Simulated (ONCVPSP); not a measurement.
## germanium (Ge) ONCV: all-electron and pseudo phase curves

ONCVPSP 4.0.1 input, shortened (lines: element, Z, core and valence counts, functional; n l f; lmax; l rc ep ncon nbas qcut; lloc lpopt rc5 dvloc0; l nproj debl; icmod fcfact rcfact), LDA (Perdew-Wang 92), non-relativistic:

```
  Ge 32.00    3    5  -001012      upf
    1    0    2.00
    2    0    2.00
    2    1    6.00
    3    0    2.00
    3    1    6.00
    3    2   10.00
    4    0    2.00
    4    1    2.00
    3
    0    1.20    0.00    4    8   12.40
    1    1.05    0.00    3    6   14.10
    2    0.60    0.00    3    8   18.00
    3    1.30    0.27    4    9    9.30
    4    3    0.50    4.00
    0    2    2.80
    1    2    2.10
    2    2    3.40
    3    2    2.70
    3    3.25    1.25
```

The phase is arctan(r·R′/R) of the radial function R(r), unwrapped; energies in Ha, scanned from -7 to 5 Ha. A pole is an energy at which the radial function vanishes at the test radius. The pseudo phase is shifted by a multiple of π to meet the all-electron one at the reference energy, and phase errors are pseudo minus all-electron; the curves can meet again beyond the range given. Levels narrower than the energy grid can be missing from the lists of poles.

Question: For each channel, where are the poles, and over which energies does the pseudopotential scatter like the atom?

Answer:

| channel | radius (bohr) | reference energy (Ha) | poles, all-electron | poles, pseudo | unbroken range about the reference energy with phases within 0.05 rad | phase error 1 Ha above the reference energy (rad) |
| --- | --- | --- | --- | --- | --- | --- |
| s | 1.22 | -0.43 | -5.56 | -5.56 | the whole range | -0.000 |
| p | 1.07 | -0.15 | -3.11 | -3.11 | the whole range | -0.000 |
| d | 0.61 | -1.12 | none | none | the whole range | -0.000 |
| f | 1.32 | 0.27 | none | none | the whole range | -0.000 |

Phases in the d channel:

```
E (Ha)  all-electron  pseudo
 -6.96         0.409   0.409
 -6.64         0.347   0.347
 -6.32         0.281   0.281
 -6.00         0.210   0.209
 -5.68         0.134   0.134
 -5.36         0.054   0.054
 -5.04        -0.029  -0.029
 -4.72        -0.114  -0.114
 -4.40        -0.201  -0.201
 -4.08        -0.287  -0.287
 -3.76        -0.372  -0.373
 -3.44        -0.456  -0.456
 -3.12        -0.535  -0.536
 -2.80        -0.611  -0.612
 -2.48        -0.682  -0.683
 -2.16        -0.749  -0.750
 -1.84        -0.811  -0.811
 -1.52        -0.869  -0.869
 -1.20        -0.922  -0.922
 -0.88        -0.971  -0.971
 -0.56        -1.016  -1.016
 -0.24        -1.057  -1.057
  0.08        -1.095  -1.095
  0.40        -1.131  -1.131
  0.72        -1.163  -1.163
  1.04        -1.194  -1.194
  1.36        -1.222  -1.222
  1.68        -1.248  -1.248
  2.00        -1.272  -1.272
  2.32        -1.295  -1.295
  2.64        -1.317  -1.317
  2.96        -1.337  -1.337
  3.28        -1.356  -1.356
  3.60        -1.374  -1.374
  3.92        -1.391  -1.391
  4.24        -1.407  -1.407
  4.56        -1.422  -1.422
  4.88        -1.437  -1.437
```

Timing: the ONCVPSP run behind this took 4.5 s of wall time on one thread (processor not recorded).
